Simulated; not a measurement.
Values are calculated unless marked as measured or tabulated.
Q: Coulomb parameter of the 4f shell of the cerium ion Ce+ in the model configuration [Xe] 4f1.5 5d1.5, as a second difference U = [E(n + 0.5) + E(n - 0.5) - 2 E(n)] / (0.5)^2 with all orbitals relaxed. "Bare": the charge of the atom changes with n. "Screened": the 5d shell takes up the change at fixed total charge, which measures U(4f,4f) + U(5d,5d) - 2 U(4f,5d). Level of theory: scalar-relativistic Kohn-Sham, PBE, spin-unpolarised, spherical densities, finite nucleus; Fermi nuclear charge, rms radius 4.8771 fm (a radial shooting solver on a logarithmic mesh with Libxc functionals). Estimate both.

A: U(bare) = 12.285 eV, U(screened by 5d) = 3.635 eV, against the Slater integral F0(4f,4f) = 21.724 eV with frozen orbitals.

Run times: 5 timed runs behind this needed 0.12 to 0.15 s of wall time each (median 0.13 s), on one thread (processor not recorded).
